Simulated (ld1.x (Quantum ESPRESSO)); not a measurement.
**Zr (Z = 40): TM pseudisation with PBE, fully relativistic reference atom.**

Input for ld1.x (Quantum ESPRESSO) 7.5:

```
&input
   title='Zr', zed=40., rel=2, dft='PBE', iswitch=3,
   config='[Kr] 4d2 5s2 5p0', rel_dist='average',
   nld=5, rlderiv=3.00, eminld=-6.0, emaxld=5.0, deld=0.02
 /
 &inputp
   pseudotype=2, tm=.true., lloc=0,
   nlcc=.false.,
   file_pseudopw='Zr.UPF', file_wfcaegen='ae.wfc', file_wfcncgen='nc.wfc', file_beta='beta', file_chi='chi'
 /
3
4P  2  1   6.00   0.00  2.00  2.00  0.0
4D  3  2   2.00   0.00  2.75  2.75  0.0
4S  1  0   2.00   0.00  1.50  1.50  0.0
 &test
   configts(1)='4s2 4p6 4d2 5s2 5p0'
 /
```

Command:

```bash
ld1.x < Zr.in > Zr.out
```

The program printed (shortened: banner, matrices, multipoles, cross overlaps and the repeated all-electron block are left out):

```
Program LD1 v.7.5
     --------------------------- All-electron run ----------------------------

     Zr
     dirac relativistic calculation

     atomic number is 40.00
     dft =PBE   lsd =0 sic =0 latt =0  beta=0.20 tr2=1.0E-14
     Exchange-correlation= PBE
                           (   1   4   3   4   0   0   0)
     mesh =1225 r(mesh) = 100.59681 a.u. xmin = -7.00 dx = 0.01250
     1 Ry =  13.60569312 eV, c = 137.03599908

     n l j   nl                  e(Ry)          e(Ha)          e(eV)
     Spin orbit split results
     1 0 0.5 1S 1( 2.00)     -1309.5445      -654.7722    -17817.2603
     2 0 0.5 2S 1( 2.00)      -181.4168       -90.7084     -2468.3015
     2 1 0.5 2P 1( 2.00)      -166.0642       -83.0321     -2259.4189
     2 1 1.5 2P 1( 4.00)      -159.7538       -79.8769     -2173.5610
     3 0 0.5 3S 1( 2.00)       -29.7335       -14.8667      -404.5446
     3 1 0.5 3P 1( 2.00)       -24.0189       -12.0094      -326.7931
     3 1 1.5 3P 1( 4.00)       -23.0143       -11.5071      -313.1251
     4 0 0.5 4S 1( 2.00)        -4.0042        -2.0021       -54.4800
     4 1 0.5 4P 1( 2.00)        -2.4738        -1.2369       -33.6581
     4 1 1.5 4P 1( 4.00)        -2.3435        -1.1717       -31.8846
     3 2 1.5 3D 1( 4.00)       -12.9424        -6.4712      -176.0901
     3 2 2.5 3D 1( 6.00)       -12.7589        -6.3794      -173.5934
     4 2 1.5 4D 1( 0.80)        -0.2703        -0.1351        -3.6770
     4 2 2.5 4D 1( 1.20)        -0.2608        -0.1304        -3.5481
     5 0 0.5 5S 1( 2.00)        -0.3262        -0.1631        -4.4387
     5 1 0.5 5P 1( 0.00)        -0.1129        -0.0565        -1.5361
     5 1 1.5 5P 1( 0.00)        -0.1057        -0.0529        -1.4385
     Averaged results
     1 0     1S 1( 2.00)     -1309.5445      -654.7722    -17817.2603
     2 0     2S 1( 2.00)      -181.4168       -90.7084     -2468.3015
     2 1     2P 1( 6.00)      -161.8573       -80.9286     -2202.1803
     3 0     3S 1( 2.00)       -29.7335       -14.8667      -404.5446
     3 1     3P 1( 6.00)       -23.3491       -11.6746      -317.6811
     4 0     4S 1( 2.00)        -4.0042        -2.0021       -54.4800
     4 1     4P 1( 6.00)        -2.3869        -1.1935       -32.4757
     3 2     3D 1(10.00)       -12.8323        -6.4161      -174.5920
     4 2     4D 1( 2.00)        -0.2646        -0.1323        -3.5997
     5 0     5S 1( 2.00)        -0.3262        -0.1631        -4.4387
     5 1     5P 1( 0.00)        -0.1081        -0.0541        -1.4711

     final scf error:  5.6E-15 reached in  24 iterations

     Etot =   -7197.917214 Ry,   -3598.958607 Ha,  -97932.652734 eV

     Ekin =    7438.555488 Ry,    3719.277744 Ha,  101206.703250 eV
     Encl =  -17370.853172 Ry,   -8685.426586 Ha, -236342.497545 eV
     Eh   =    2962.544383 Ry,    1481.272191 Ha,   40307.469732 eV
     Exc  =    -228.163912 Ry,    -114.081956 Ha,   -3104.328171 eV

     normalization and overlap integrals

     s(1S/1S) =  1.000000  <r> =   0.0371  <r2> =    0.0019  r(max) =   0.0241
     s(2S/2S) =  1.000000  <r> =   0.1623  <r2> =    0.0311  r(max) =   0.1368
     s(2P/2P) =  1.000000  <r> =   0.1387  <r2> =    0.0236  r(max) =   0.1066
     s(2P/2P) =  1.000000  <r> =   0.1430  <r2> =    0.0250  r(max) =   0.1107
     s(3S/3S) =  1.000000  <r> =   0.4583  <r2> =    0.2409  r(max) =   0.4060
     s(3P/3P) =  1.000000  <r> =   0.4549  <r2> =    0.2415  r(max) =   0.3960
     s(3P/3P) =  1.000000  <r> =   0.4654  <r2> =    0.2525  r(max) =   0.4060
     s(4S/4S) =  1.000000  <r> =   1.2130  <r2> =    1.6693  r(max) =   1.0764
     s(4P/4P) =  1.000000  <r> =   1.3479  <r2> =    2.0865  r(max) =   1.1602
     s(4P/4P) =  1.000000  <r> =   1.3791  <r2> =    2.1847  r(max) =   1.1896
     s(3D/3D) =  1.000000  <r> =   0.4505  <r2> =    0.2456  r(max) =   0.3451
     s(3D/3D) =  1.000000  <r> =   0.4540  <r2> =    0.2493  r(max) =   0.3495
     s(4D/4D) =  1.000000  <r> =   2.2806  <r2> =    6.5257  r(max) =   1.5859
     s(4D/4D) =  1.000000  <r> =   2.3098  <r2> =    6.7016  r(max) =   1.6058
     s(5S/5S) =  1.000000  <r> =   3.7285  <r2> =   15.8869  r(max) =   3.1538
     s(5P/5P) =  1.000000  <r> =   5.0761  <r2> =   30.0065  r(max) =   4.0496
     s(5P/5P) =  1.000000  <r> =   5.2073  <r2> =   31.5798  r(max) =   4.1521

     ------------------------ End of All-electron run ------------------------

     --------------------- Generating NC pseudopotential ---------------------

      Generating local pot.: lloc=0, matching radius rcloc =   1.5000

     Fully relativistic calculation: |psi|^2

     Wfc 4P LC norm =  0.99980773 SC norm =  0.00019224 missing  0.00000003

     Wfc 4P LC norm =  0.99981507 SC norm =  0.00018481 missing  0.00000012

     Wfc 4D LC norm =  0.99992193 SC norm =  0.00007805 missing  0.00000002

     Wfc 4D LC norm =  0.99992359 SC norm =  0.00007369 missing  0.00000272

      Wfc   4P  rcut= 1.986  Using Troullier-Martins method

      Wfc   4P  rcut= 1.986  Using Troullier-Martins method

      Wfc   4D  rcut= 2.749  Using Troullier-Martins method

      Wfc   4D  rcut= 2.749  Using Troullier-Martins method

     ------------------- End of pseudopotential generation -------------------

     Computing logarithmic derivative in   2.98139
     Computing logarithmic derivative in   2.98139
     Computing the partial wave expansion
       no projector for channel:   0
     R is outside the sphere for l=    1 j= 0.50
     R is outside the sphere for l=    1 j= 1.50
     R is outside the sphere for l=    2 j= 1.50
     R is outside the sphere for l=    2 j= 2.50

     ---------------------- Testing the pseudopotential ----------------------

     Zr
     dirac relativistic calculation

     atomic number is 40.00   valence charge is 12.00
     dft =PBE   lsd =0 sic =0 latt =0  beta=0.20 tr2=1.0E-14
     mesh =1225 r(mesh) = 100.59681 xmin = -7.00 dx = 0.01250

     n l  j  nl             e AE (Ry)       e PS (Ry)    De AE-PS (Ry)
     1 0 0.5 4S   1( 2.00)       -4.00421       -4.00423        0.00002
     2 1 0.5 4P   1( 2.00)       -2.47383       -2.47383        0.00000
     2 1 1.5 4P   1( 4.00)       -2.34347       -2.34348        0.00000
     3 2 1.5 4D   1( 0.80)       -0.27026       -0.27026       -0.00000
     3 2 2.5 4D   1( 1.20)       -0.26078       -0.26078        0.00000
     2 0 0.5 5S   1( 2.00)       -0.32624       -0.33932        0.01308  !
     3 1 0.5 5P   1( 0.00)       -0.11290       -0.11739        0.00449
     3 1 1.5 5P   1( 0.00)       -0.10573       -0.11485        0.00912  !

     eps = 6.6E-15  iter = 23

     Etot =   -7197.917214 Ry,   -3598.958607 Ha,  -97932.652734 eV
     Etotps =   -94.186694 Ry,     -47.093347 Ha,   -1281.475254 eV

     Ekin =      27.900995 Ry,      13.950498 Ha,     379.612382 eV
     Encl =    -183.161366 Ry,     -91.580683 Ha,   -2492.037339 eV
     Ehrt =      74.018070 Ry,      37.009035 Ha,    1007.067141 eV
     Ecxc =     -11.294318 Ry,      -5.647159 Ha,    -153.667020 eV
     Epseu=      -1.650075 Ry,      -0.825038 Ha,     -22.450418 eV

     ---------------------- End of pseudopotential test ----------------------
```

Generation and configuration tests took about 2.2 s on one core of a shared server CPU.
